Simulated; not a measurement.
One change: `B[CH2][SnH2][F]` becomes `F[SiH2][CH2][SnH2][F]`.

PBE0-D4/def2-TZVP geometries, multiplicity 1. Each molecule was computed in one conformer, which needn't be the lowest.

Elements past krypton have def2 core potentials.

| property | `B[CH2][SnH2][F]` |
| --- | --- |
| HOMO energy (ωB97M-V/def2-TZVPP) / eV | -10.89 |
| HOMO–LUMO gap (PBE0/def2-TZVPP) / eV | 7.31 |
| size of the dipole moment (B3LYP/def2-TZVPP) / D | 2.53 |
| HOMO–LUMO gap (ωB97M-V/def2-TZVPP) / eV | 11.33 |
| LUMO energy (ωB97M-V/def2-TZVPP) / eV | 0.44 |
| HOMO energy (PBE/def2-TZVPP) / eV | -7.53 |

Task: What does the change do to each property? (Best estimate.)

Result: The calculation gave: 
| property | `F[SiH2][CH2][SnH2][F]` | shift |
| --- | --- | --- |
| HOMO energy (ωB97M-V/def2-TZVPP) / eV | -10.98 | -0.09 |
| HOMO–LUMO gap (PBE0/def2-TZVPP) / eV | 7.98 | 0.67 |
| size of the dipole moment (B3LYP/def2-TZVPP) / D | 3.27 | 0.74 |
| HOMO–LUMO gap (ωB97M-V/def2-TZVPP) / eV | 11.66 | 0.33 |
| LUMO energy (ωB97M-V/def2-TZVPP) / eV | 0.68 | 0.24 |
| HOMO energy (PBE/def2-TZVPP) / eV | -7.50 | 0.03 |

With PBE0 the HOMO falls by 0.07 eV and the LUMO rises by 0.59 eV, so the gap widens by about 0.66 eV. PBE moves the HOMO by 0.03 eV and ωB97M-V by -0.09 eV. Dipoles are sizes alone; their direction can turn.

B3LYP here is the variant with VWN-RPA as its local correlation; programs differ in this.

Positive LUMOs are unbound, so they and the gaps depend on the basis.

Wall times of runs on species here (10 to 11 atoms): PBE0-D4/def2-TZVPP single point (2 runs), 1.4 to 6 s each on 2 to 4 threads; wB97M-V/def2-TZVPP single point (2 runs), 5.5 to 21 s each on 2 to 4 threads; PBE0-D4/def2-TZVP relaxation (2 runs), 24 to 38 s each on 2 to 4 threads, plus one NVIDIA H100 GPU for one of the runs. They ran on AMD EPYC 7R13 or Intel Xeon 6975P-C. The hosts and some GPUs were shared with other jobs. The program was a development build.
